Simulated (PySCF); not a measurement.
## NMR parameters of trans-Ti(OMe2)2F4

trans-Ti(OMe2)2F4, C4H12F4O2Ti.

Bonds: Ti1-O2, Ti1-O11, Ti1-F20, Ti1-F21, Ti1-F22, Ti1-F23, O2-C3, O2-C4, O11-C12, O11-C13. C3 carries H5, H6, H7; C4 carries H8, H9, H10; C12 carries H14, H15, H16; C13 carries H17, H18, H19.

GIAO calculations in PySCF on the PBE0-D3(BJ)/def2-SVP structure: isolated species, non-relativistic, equivalent atoms averaged; basis pcSseg-1 (pcSseg-2 on Ti).

(1) Give the isotropic shieldings (ppm) with B3LYP, PBE, PBE0.

(2) And the chemical shifts, against references computed in the same way?

(3) Which part of the shielding of Ti1 depends on the functional?

Results:

(1) 
```json
{"atoms": "Ti1", "environment": "Ti bonded to 4 F, 2 O", "B3LYP": "59", "PBE": "-73", "PBE0": "109"}
{"atoms": "F20/F21/F22/F23", "environment": "fluorine bonded to Ti", "B3LYP": "-92.9", "PBE": "-114.5", "PBE0": "-78.0"}
{"atoms": "O2/O11", "environment": "oxygen bonded to 2 C, Ti", "B3LYP": "264.9", "PBE": "256.5", "PBE0": "275.1"}
{"atoms": "C3/C4/C12/C13", "environment": "carbon bonded to O, 3 H", "B3LYP": "113.5", "PBE": "113.2", "PBE0": "119.5"}
{"atoms": "H5/H6/H7/H8/H9/H10/H14/H15/H16/H17/H18/H19", "environment": "hydrogen on a carbon bonded to O", "B3LYP": "27.41", "PBE": "27.19", "PBE0": "27.32"}
{"atoms": "HOMO–LUMO gap (eV)", "environment": "–", "B3LYP": "6.39", "PBE": "4.40", "PBE0": "6.94"}
```

(2) 
```csv
atoms,"nucleus, reference",B3LYP,PBE,PBE0
Ti1,"49Ti, TiCl4",-1060,-914,-1050
F20/F21/F22/F23,"19F, CFCl3",264.8,259.2,255.2
O2/O11,"17O, H2O",69.1,78.1,59.4
C3/C4/C12/C13,"13C, TMS",65.8,66.8,64.9
H5/H6/H7/H8/H9/H10/H14/H15/H16/H17/H18/H19,"1H, TMS",3.97,4.01,3.94
```

(3) Diamagnetic: B3LYP 1612, PBE 1615, PBE0 1612 ppm; paramagnetic: B3LYP -1553, PBE -1688, PBE0 -1503 ppm. The diamagnetic part, set mainly by inner electrons, hardly moves; the paramagnetic part goes with low-lying magnetically allowed excitations and carries the spread.

The averaged H atoms aren't alike in the static structure (σ from 26 to 28 ppm); the average presumes fast exchange among these sites. Unscaled 19F shifts against computed CFCl3 carry errors that often reach 10 to 50 ppm. Experimental scales use liquid or dissolved standards, which lie at an offset from isolated H2O (liquid H2O: subtract about 36 ppm).

Wall-clock times with 23 atoms in the input: B3LYP/pcSseg-1 Ti:pcSseg-2 NMR shielding, 78 s; PBE/pcSseg-1 Ti:pcSseg-2 NMR shielding, 1.7 min; PBE0/pcSseg-1 Ti:pcSseg-2 NMR shielding, 1.8 min. They ran on 2 threads of Intel Xeon Platinum 8259CL. This isn't a like-for-like benchmark. The hosts were shared with other jobs, which can slow a run.
